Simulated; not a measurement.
Harmonic frequencies (cm⁻¹) at PBE0-D4/def2-TZVP from the program: 48, 63, 81, 189, 247, 327, 411, 496, 519, 622, 669, 740, 761, 795, 862, 878, 927, 943, 970, 985, 1096, 2220, 2248, 2261, 2280, 2706, 3873.

Each molecule was computed in one conformer, which needn't be the lowest.

(1) Which molecule is it?
A. `O[SiH2]O[SiH2]S`
B. `NC#CCO`
C. `O[SiH](O)S[SiH3]`
D. `C[SiH](N)[GaH2]`

## Answers

(1) A.

Wall-clock times of runs on species here: PBE0-D4/def2-TZVP vibrational analysis (4 runs), 2.7 to 5.7 min each. They ran on 2 to 4 threads of Arm Neoverse V1 (where recorded). Some shared hosts; development build.
